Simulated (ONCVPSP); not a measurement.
PBEsol ONCV dataset for As, scalar-relativistic all-electron reference.

Input for ONCVPSP 4.0.1:

```
# ATOM AND REFERENCE CONFIGURATION
# atsym  z   nc   nv     iexc    psfile
  As 33.00    5    3  -116133      upf
#
#   n    l    f
    1    0    2.00
    2    0    2.00
    2    1    6.00
    3    0    2.00
    3    1    6.00
    3    2   10.00
    4    0    2.00
    4    1    3.00
#
# PSEUDOPOTENTIAL AND OPTIMIZATION
# lmax
    2
#
#   l,   rc,      ep,       ncon, nbas, qcut
    0    1.45    0.00    3    6    5.70
    1    1.55    0.00    4    8    5.10
    2    0.85    0.00    3    8   14.80
#
# LOCAL POTENTIAL
# lloc, lpopt,  rc(5),   dvloc0
    4    5    0.55    0.00
#
# VANDERBILT-KLEINMAN-BYLANDER PROJECTORs
# l, nproj, debl
    0    2    3.90
    1    2    1.00
    2    2    3.80
#
# MODEL CORE CHARGE
# icmod, fcfact, rcfact
    3    3.00    1.20
#
# LOG DERIVATIVE ANALYSIS
# epsh1, epsh2, depsh
   -3.00    5.00    0.02
#
# OUTPUT GRID
# rlmax, drl
    6.00    0.01
#
# TEST CONFIGURATIONS
# ncnf
    4
# nvcnf
#   n    l    f
    3
    3    2   10.00
    4    0    2.00
    4    1    2.00
#
    3
    3    2   10.00
    4    0    2.00
    4    1    1.00
#
    3
    3    2   10.00
    4    0    2.00
    4    1    0.00
#
    3
    3    2   10.00
    4    0    2.00
    4    1    2.50
#
```

Command:

```bash
oncvpsp.x < As.dat > As.out
```

Output (shortened: citation, most of the input echo, consistency checks and plot data are left out):

```
ONCVPSP  (Optimized Norm-Conservinng Vanderbilt PSeudopotential)
scalar-relativistic version 4.0.1

#   n    l    f        energy (Ha)
    1    0    2.00    -4.3033646E+02
    2    0    2.00    -5.4593339E+01
    2    1    6.00    -4.7884185E+01
    3    0    2.00    -6.9789104E+00
    3    1    6.00    -4.9048089E+00
    3    2   10.00    -1.4935959E+00
    4    0    2.00    -5.3298506E-01
    4    1    3.00    -1.9096982E-01

Reference configufation results
  iterations    24
  all-electron total energy (Ha)   -2.25920662D+03

Begin loop to  construct optimized pseudo wave functions
and semi-local pseudopoentials for all angular momenta

   Wellstate for l =  0  n =  6
     eigenvalue =   3.3670
     asymptotic potential =   3.8670
     half-point radius =  2.9581

Calculating optimized projector #   1

 for l=   0

    Fraction of norm inside rc  0.260725
    Optimizing pswf for qcut=   5.69 a_B^-1,  ecut=  16.21 Ha
    Residual kinetic energy error=  1.32D-05 Ha
 ERROR pspot:  first pseudo wave function has node,          program will stop
 ERROR pspot: try changing psp parameters for this l
```

The run stopped because the optimised pseudo-wave of the first projector has a node, so the radial equation cannot be inverted for a potential.

The run took about 0.28 s on one core of a shared server CPU.
